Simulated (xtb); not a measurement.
xtb input:

```bash
xtb mol.xyz --gfn 1 --opt tight --chrg 0 --uhf 0
```
mol.xyz:
```
2

Zn    -0.00000000    -0.00000000    -1.70988717
Zn     0.00000000     0.00000000     1.70988717
```

Question: Predict the final energy.

Answer: -1.69320 Eh (GFN1-xTB).
